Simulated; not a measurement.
The seaborgium ion Sg+, configuration [Rn] 5f14 6d3 7s2. Calculated with a radial shooting solver on a logarithmic mesh with Libxc functionals: scalar-relativistic Kohn-Sham, TASK exchange with Perdew-Wang LDA correlation, spin-polarised, spherical densities, finite nucleus; open shells are filled with parallel spins first (spin-orbit coupling, left out, can overturn this in heavy ions); meta-GGA in the generalised Kohn-Sham scheme; Fermi nuclear charge, rms radius 5.97 fm (estimated from 0.836 A^(1/3) + 0.57 fm).

Radial electron density D(r) = 4 pi r^2 rho(r):

```
   r/bohr * D(r) (the largest magnitude, 218, reaches the edge; | marks zero)
 0.001036 |            *
 0.001416 |                 *
 0.001949 |                      *
 0.002663 |                             *
 0.003638 |                                   *
  0.00501 |                                       *
 0.006845 |                                        *
 0.009351 |                                     *
  0.01277 |                                  *
  0.01759 |                                     *
  0.02403 |                                              *
  0.03283 |                                                      *
  0.04486 |                                                 *
  0.06177 |                                           *
  0.08439 |                                                   *
   0.1153 |                                                  *
   0.1575 |                                    *
   0.2169 |                                        *
   0.2963 |                                *
   0.4048 |                *
   0.5575 |               *
   0.7616 |          *
    1.041 |     *
    1.422 |  *
    1.958 |*
    2.674 |*
    3.654 *
    4.991 *
    6.874 *
```

D(r) has 5 maxima, at r = 0.00617, 0.0342, 0.0982, 0.233, 0.536 bohr, and minima at 0.0136, 0.0603, 0.168, 0.456 bohr, inside which lie 1.80, 10.60, 30.24, 63.06 electrons.

The calculation behind this needed 0.29 s of wall time on one thread (processor not recorded).
